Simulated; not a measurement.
Relaxation of C4H6 (intended: SMILES CC1C=C1; every atom displaced at random, sigma 0.45 A). Method: PBE-D3(BJ)/def2-TZVP, restricted.

Input:
```yaml
crystal:
  periodic: [false, false, false]
  atoms:
    - { symbol: C, position_ang: [-1.1416, -0.2305, 0.1643] }
    - { symbol: C, position_ang: [0.4873, -0.2717, -0.3157] }
    - { symbol: C, position_ang: [1.9127, 0.7946, -0.004] }
    - { symbol: C, position_ang: [0.8993, 0.9929, -0.6712] }
    - { symbol: H, position_ang: [-1.6583, -1.4663, 0.658] }
    - { symbol: H, position_ang: [-1.8239, 0.1764, 1.2018] }
    - { symbol: H, position_ang: [-2.386, 0.3495, -0.6487] }
    - { symbol: H, position_ang: [0.0334, -0.6581, -1.1966] }
    - { symbol: H, position_ang: [1.9495, -1.165, 1.6005] }
    - { symbol: H, position_ang: [1.7275, 1.4783, -0.7885] }
basis:
  gaussian: { orbitals: def2-TZVP }
hamiltonian:
  xc: pbe
  dispersion: d3bj
magnetization:
  spin_polarized: false
relax:
  f_tol: 0.004
  max_steps: 150
  escape_saddle: false
```

Output:

```
[...]
integrals: 0.06 GiB planned
984 factors; their error is unknown
mean field: 0.56 GiB planned
mean field -4238.09679646 eV, -155.7471845846 hartree, gradient 1.4e-5 eV, S^2 0.000000; 0 other end points of the search recorded, 0 dependent functions left out
the calculation of the forces begins
reference -4238.09683713 eV, -155.7471860794 hartree; 15, 15 occupied and 145, 145 virtual orbitals, 984 factors
relax step  10: F+E_penalty+E_count = -4238.26926708 eV  Δ(F+E_penalty+E_count) = -3.226e-1 eV  max|allowed force component| = 1.675e0 eV/Å  Δτ_max = 0.1905 Å  (39 SCF iters, accepted)
these checks for a lower state are left out or cut short: starts, cluster_reference, orbital_swaps, neighbouring_geometries, increment
integrals: 0.06 GiB planned
984 factors; their error is unknown
mean field: 0.55 GiB planned
mean field evaluation 128: about -4238.3500 eV, gradient 6.5e-1 eV
mean field -4238.35061871 eV, -155.7565123804 hartree, gradient 1.6e-5 eV, S^2 0.000000; 0 other end points of the search recorded, 0 dependent functions left out
the calculation of the forces begins
reference -4238.35065990 eV, -155.7565138941 hartree; 15, 15 occupied and 145, 145 virtual orbitals, 984 factors
relax step  11: F+E_penalty+E_count = -4238.52277472 eV  Δ(F+E_penalty+E_count) = -2.535e-1 eV  max|allowed force component| = 2.226e0 eV/Å  Δτ_max = 0.1952 Å  (38 SCF iters, accepted)
these checks for a lower state are left out or cut short: starts, cluster_reference, orbital_swaps, neighbouring_geometries, increment
integrals: 0.06 GiB planned
984 factors; their error is unknown
mean field: 0.55 GiB planned
mean field -4238.78089907 eV, -155.7723248919 hartree, gradient 1.5e-5 eV, S^2 0.000000; 0 other end points of the search recorded, 0 dependent functions left out
the calculation of the forces begins
reference -4238.78093994 eV, -155.7723263938 hartree; 15, 15 occupied and 145, 145 virtual orbitals, 984 factors
relax step  12: F+E_penalty+E_count = -4238.95154644 eV  Δ(F+E_penalty+E_count) = -4.288e-1 eV  max|allowed force component| = 8.992e-1 eV/Å  Δτ_max = 0.2000 Å  (31 SCF iters, accepted)
these checks for a lower state are left out or cut short: starts, cluster_reference, orbital_swaps, neighbouring_geometries, increment
integrals: 0.06 GiB planned
984 factors; their error is unknown
mean field: 0.55 GiB planned
mean field -4238.90090519 eV, -155.7767350354 hartree, gradient 1.3e-5 eV, S^2 0.000000; 0 other end points of the search recorded, 0 dependent functions left out
the calculation of the forces begins
reference -4238.90094628 eV, -155.7767365455 hartree; 15, 15 occupied and 145, 145 virtual orbitals, 984 factors
relax step  13: F+E_penalty+E_count = -4239.06961165 eV  Δ(F+E_penalty+E_count) = -1.181e-1 eV  max|allowed force component| = 3.411e-1 eV/Å  Δτ_max = 0.2000 Å  (31 SCF iters, accepted)
these checks for a lower state are left out or cut short: starts, cluster_reference, orbital_swaps, neighbouring_geometries, increment
integrals: 0.06 GiB planned
984 factors; their error is unknown
mean field: 0.55 GiB planned
mean field -4238.88838530 eV, -155.7762749380 hartree, gradient 1.2e-5 eV, S^2 0.000000; 0 other end points of the search recorded, 0 dependent functions left out
the calculation of the forces begins
reference -4238.88842619 eV, -155.7762764407 hartree; 15, 15 occupied and 145, 145 virtual orbitals, 984 factors
relax step  14: F+E_penalty+E_count = -4239.05751187 eV  Δ(F+E_penalty+E_count) = +1.210e-2 eV  max|allowed force component| = 2.711e-1 eV/Å  Δτ_max = 0.1430 Å  (31 SCF iters, rejected (line search))
these checks for a lower state are left out or cut short: starts, cluster_reference, orbital_swaps, neighbouring_geometries, increment
integrals: 0.06 GiB planned
984 factors; their error is unknown
mean field: 0.55 GiB planned
mean field evaluation 160: about -4238.9239 eV, gradient 2.4e-5 eV
mean field -4238.92385532 eV, -155.7775784372 hartree, gradient 2.4e-5 eV, S^2 0.000000; 0 other end points of the search recorded, 0 dependent functions left out
the calculation of the forces begins
reference -4238.92389634 eV, -155.7775799446 hartree; 15, 15 occupied and 145, 145 virtual orbitals, 984 factors
relax step  15: F+E_penalty+E_count = -4239.09286027 eV  Δ(F+E_penalty+E_count) = -2.325e-2 eV  max|allowed force component| = 1.434e-1 eV/Å  Δτ_max = 0.0713 Å  (30 SCF iters, accepted)
these checks for a lower state are left out or cut short: starts, cluster_reference, orbital_swaps, neighbouring_geometries, increment
integrals: 0.06 GiB planned
984 factors; their error is unknown
mean field: 0.55 GiB planned
mean field -4238.92605159 eV, -155.7776591485 hartree, gradient 2.2e-5 eV, S^2 0.000000; 0 other end points of the search recorded, 0 dependent functions left out
the calculation of the forces begins
reference -4238.92609254 eV, -155.7776606534 hartree; 15, 15 occupied and 145, 145 virtual orbitals, 984 factors
relax step  16: F+E_penalty+E_count = -4239.09503073 eV  Δ(F+E_penalty+E_count) = -2.170e-3 eV  max|allowed force component| = 4.765e-2 eV/Å  Δτ_max = 0.0258 Å  (32 SCF iters, accepted)
these checks for a lower state are left out or cut short: starts, cluster_reference, orbital_swaps, neighbouring_geometries, increment
integrals: 0.06 GiB planned
984 factors; their error is unknown
mean field: 0.55 GiB planned
mean field -4238.92624520 eV, -155.7776662636 hartree, gradient 1.2e-5 eV, S^2 0.000000; 0 other end points of the search recorded, 0 dependent functions left out
the calculation of the forces begins
reference -4238.92628615 eV, -155.7776677686 hartree; 15, 15 occupied and 145, 145 virtual orbitals, 984 factors
relax step  17: F+E_penalty+E_count = -4239.09518083 eV  Δ(F+E_penalty+E_count) = -1.501e-4 eV  max|allowed force component| = 1.312e-2 eV/Å  Δτ_max = 0.0090 Å  (33 SCF iters, accepted)
these checks for a lower state are left out or cut short: starts, cluster_reference, orbital_swaps, neighbouring_geometries, increment
integrals: 0.06 GiB planned
984 factors; their error is unknown
mean field: 0.55 GiB planned
mean field -4238.92625099 eV, -155.7776664766 hartree, gradient 1.2e-5 eV, S^2 0.000000; 0 other end points of the search recorded, 0 dependent functions left out
the calculation of the forces begins
reference -4238.92629195 eV, -155.7776679816 hartree; 15, 15 occupied and 145, 145 virtual orbitals, 984 factors
relax step  18: F+E_penalty+E_count = -4239.09520036 eV  Δ(F+E_penalty+E_count) = -1.953e-5 eV  max|allowed force component| = 7.112e-3 eV/Å  Δτ_max = 0.0030 Å  (33 SCF iters, accepted)
these checks for a lower state are left out or cut short: starts, cluster_reference, orbital_swaps, neighbouring_geometries, increment
integrals: 0.06 GiB planned
984 factors; their error is unknown
mean field: 0.55 GiB planned
mean field -4238.92625771 eV, -155.7776667235 hartree, gradient 1.2e-5 eV, S^2 0.000000; 0 other end points of the search recorded, 0 dependent functions left out
the calculation of the forces begins
reference -4238.92629867 eV, -155.7776682285 hartree; 15, 15 occupied and 145, 145 virtual orbitals, 984 factors
relax step  19: F+E_penalty+E_count = -4239.09520559 eV  Δ(F+E_penalty+E_count) = -5.229e-6 eV  max|allowed force component| = 4.107e-4 eV/Å  Δτ_max = 0.0015 Å  (34 SCF iters, accepted)
integrals: 0.06 GiB planned
984 factors; their error is unknown
mean field: 0.55 GiB planned
mean field evaluation 192: about -4238.9263 eV, gradient 4.2e-4 eV
mean field -4238.92625771 eV, -155.7776667235 hartree, gradient 1.2e-5 eV, S^2 0.000000; 1 other end points of the search recorded, 0 dependent functions left out
the calculation of the forces begins
reference -4238.92629867 eV, -155.7776682285 hartree; 15, 15 occupied and 145, 145 virtual orbitals, 984 factors
Total energy: -4239.09524654 eV, -155.7838769485 hartree
Atom 0 at    -1.261498    -0.209512     0.170175 Å, force     0.000253     0.000046     0.000315 eV/Å
Atom 1 at     0.140116    -0.313352    -0.400053 Å, force     0.000002    -0.000411    -0.000183 eV/Å
Atom 2 at     1.365417    -0.096108     0.454681 Å, force    -0.000218     0.000246     0.000238 eV/Å
Atom 3 at     1.093485     0.857145    -0.387331 Å, force     0.000069    -0.000041     0.000217 eV/Å
Atom 4 at    -1.609621    -1.181745     0.554018 Å, force    -0.000084    -0.000046    -0.000068 eV/Å
Atom 5 at    -1.293982     0.514139     0.998021 Å, force    -0.000285    -0.000055     0.000117 eV/Å
Atom 6 at    -1.981502     0.117915    -0.596723 Å, force     0.000035     0.000189     0.000004 eV/Å
Atom 7 at     0.220649    -1.027124    -1.233992 Å, force     0.000039    -0.000040    -0.000302 eV/Å
Atom 8 at     1.994419    -0.490953     1.245446 Å, force     0.000096    -0.000030    -0.000010 eV/Å
Atom 9 at     1.332418     1.829695    -0.804344 Å, force     0.000093     0.000141    -0.000330 eV/Å
Dipole moment:     0.057237     0.037067     0.023502 e Å
```

Vibrations at the relaxed geometry, end of the output:

```
Atom 2 at     1.365417    -0.096108     0.454680 Å, force    -0.000152     0.000343     0.000197 eV/Å
Atom 3 at     1.093485     0.857145    -0.387331 Å, force     0.000062    -0.000088     0.000241 eV/Å
Atom 4 at    -1.609621    -1.181745     0.554018 Å, force    -0.000097    -0.000030    -0.000061 eV/Å
Atom 5 at    -1.293982     0.514139     0.998021 Å, force    -0.000401    -0.000071     0.000158 eV/Å
Atom 6 at    -1.981502     0.117915    -0.596723 Å, force     0.000025     0.000228     0.000042 eV/Å
Atom 7 at     0.220649    -1.027124    -1.233991 Å, force     0.000044    -0.000053    -0.000311 eV/Å
Atom 8 at     1.994419    -0.490953     1.245446 Å, force     0.000060    -0.000038    -0.000002 eV/Å
Atom 9 at     1.332418     1.829695    -0.804343 Å, force     0.000102     0.000131    -0.000327 eV/Å
Dipole moment:     0.057238     0.037067     0.023501 e Å
Vibrations: 180.14 354.07 400.12 590.73 763.54 817.60 826.32 920.86 972.14 998.50 1064.02 1080.42 1199.65 1347.07 1353.54 1435.82 1442.35 1674.98 2954.24 2971.72 3014.78 3036.61 3167.65 3210.54 cm⁻¹, zero-point energy 2.217918 eV
```

Outcome: the intended bonds are there; minimum. Another start of this set ends 68.7 kJ/mol lower at this level (C#CCC; Cs). Bonds are judged by distance (1.2 times the sum of covalent radii, 1.32 for bridging hydrogen, 1.5 where pieces are held stiffly; atoms across a flat four-ring of two O, N, S or halogen bridges, and doubly bridged s-block atoms, are not joined).
